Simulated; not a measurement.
Harmonic frequencies (cm⁻¹) at PBE0-D4/def2-TZVP from the program: 161, 261, 365, 404, 448, 581, 688, 718, 796, 879, 893, 953, 1028, 1179, 1838, 2312, 3455, 3907.

Each molecule was computed in one conformer, which needn't be the lowest.

**Question.** Which molecule is it?
A. `O[SiH]1[SiH2]S1`
B. `N=C1O[SiH]1O`
C. `N[SiH]1OC1=O`
D. `O=C=N[SiH2]O`

**Answer.** B.

Wall-clock times of runs on species here: PBE0-D4/def2-TZVP vibrational analysis (4 runs), 94 s to 2.4 min each. They ran on 2 threads of various Arm Neoverse and Intel Xeon processors. Shared hosts; development build.
